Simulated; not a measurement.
Two structures of C3H11FSi, closed shell, reached by relaxing down either side of one saddle point (PBE0-D4/def2-TZVP). Energies are electronic, without zero-point energy. Program: an electronic-structure code. Basis: def2-TZVPP and def2-QZVPP. Cores are frozen in the correlated methods. Extrapolation: Hartree–Fock as exp(−7.88 √X), correlation as X^−2.97. First:

```
atom    x (Å)    y (Å)    z (Å)
 Si1   0.1988  -0.1598   0.0388
  H2   1.5001   0.5776   0.2606
  C3   0.5954  -1.9811   0.1683
  C4  -0.4212   0.2962  -1.6622
  C5  -0.9906   0.3881   1.3695
  H6   1.3513   2.1926   0.2074
  F7   1.1269   3.0953   0.1465
  H8   1.3270  -2.2808  -0.5856
  H9   1.0020  -2.2282   1.1517
 H10  -0.3068  -2.5807   0.0177
 H11  -0.5792   1.3744  -1.7414
 H12   0.2911   0.0008  -2.4362
 H13  -1.3720  -0.2016  -1.8724
 H14  -0.6103   0.1468   2.3650
 H15  -1.9582  -0.1071   1.2500
 H16  -1.1546   1.4674   1.3225
```

Second:

Si1  (-0.223, 0.234, -0.052)
H2  (3.991, 0.310, 0.770)
C3  (0.619, -1.412, 0.153)
C4  (-0.935, 0.434, -1.759)
C5  (-1.504, 0.521, 1.266)
H6  (3.343, 0.654, 0.631)
F7  (0.908, 1.373, 0.128)
H8  (1.404, -1.548, -0.595)
H9  (1.077, -1.499, 1.141)
H10  (-0.098, -2.231, 0.041)
H11  (-1.381, 1.424, -1.885)
H12  (-0.164, 0.311, -2.523)
H13  (-1.714, -0.311, -1.944)
H14  (-1.064, 0.448, 2.264)
H15  (-2.304, -0.221, 1.197)
H16  (-1.954, 1.512, 1.167)
(Å)

Problem. Which bonds change from the first to the second?

Solution. C₃H₁₀Si (C[SiH](C)C) + HF → C₃H₉FSi (C[Si](C)(C)F) + H₂; bonds formed: Si1–F7, H2–H6; bonds broken: Si1–H2, H6–F7.

Problem. Give the saddle point's structure and its height above each. (To be estimated.)

Solution. The calculation gives: 1.498 eV above the first and 2.753 eV above the second (CCSD(T) at an estimated basis limit (MP2 extrapolated from triple and quadruple zeta, plus CCSD(T) − MP2 in triple zeta)).
```
16
angstrom
Si 0.1444 0.1571 0.0226
H 1.8442 0.3519 0.3449
C 0.5592 -1.6802 0.1522
C -0.4185 0.4156 -1.7311
C -1.0156 0.5056 1.4338
H 1.5784 1.2492 0.2660
F 0.7109 2.0931 0.0716
H 1.2889 -1.9879 -0.6017
H 0.9599 -1.9397 1.1358
H -0.3510 -2.2699 -0.0040
H -0.9589 1.3560 -1.8412
H 0.4457 0.4489 -2.4003
H -1.0523 -0.4152 -2.0521
H -0.4551 0.5798 2.3696
H -1.7339 -0.3109 1.5441
H -1.5464 1.4467 1.2900
```

The T1 diagnostic stays at or below 0.012.

For scale, one of the runs: CCSD(T)/def2-TZVPP, 320 basis functions, launched by `dft run in.yaml --threads 8 --pin off --events-out ev --progress --plain --max-ram 19148MiB`. Time: 5.1 min of wall clock on 8 CPU threads of an Arm Neoverse V1; the host was shared. Peak host memory: 13 GiB.
